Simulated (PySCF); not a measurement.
**Electric field gradients of Ag(PMe3)I (C[P](C)(C)->[Ag][I], C$_{3}$H$_{9}$AgIP)**

Bonds: Ag1-P2 2.372 Å, Ag1-I15 2.589 Å, P2-C3 1.828 Å, P2-C4 1.828 Å, P2-C5 1.828 Å. C3 carries H6, H7, H8; C4 carries H9, H10, H11; C5 carries H12, H13, H14.

Method: field gradients with picture change at PBE0/pcSseg-1 (x2c-TZVPall-2c with s functions decontracted on Ag, x2c-TZVPall-2c with s functions decontracted on I), 2c X2C, spin–orbit coupling included (SNSO), gas phase, Gaussian nuclear model, PBE0-D3(BJ)/def2-SVP geometry; PySCF integrals, density fitting.

Quadrupole moments (barn): 127I -0.696.

**Question.** Give Vzz, the asymmetry η and eQq/h.

**Answer.** 
```csv
nucleus,atoms,Vzz (au),η,eQq/h (MHz)
127I,I15,4.564,0.00,-746.3
```

**Question.** Where would the pure NQR of 127I at I15 lie?

**Answer.** I = 5/2 and η near 0: ν(±1/2 ↔ ±3/2) = 3/20 |eQq/h| = 112 MHz and ν(±3/2 ↔ ±5/2) = 224 MHz, for the free molecule; solids mostly lie some per cent lower.

**Question.** What do the heavy atoms' gradients become without picture change?

**Answer.** 
```json
{"atoms": "I15", "with picture change": "4.564", "without": "4.960"}
{"atoms": "Ag1", "with picture change": "-2.434", "without": "-2.858"}
```

Vzz in au. Without picture change the untransformed operator acts on decoupled orbitals, whose amplitude near the nucleus is too large.

Time and hardware: the PySCF run behind this (15 atoms in its input) took 14 min of wall time on one thread of Arm Neoverse V1, with a peak memory of 2.3 GiB. The host was shared, so the time is rough.
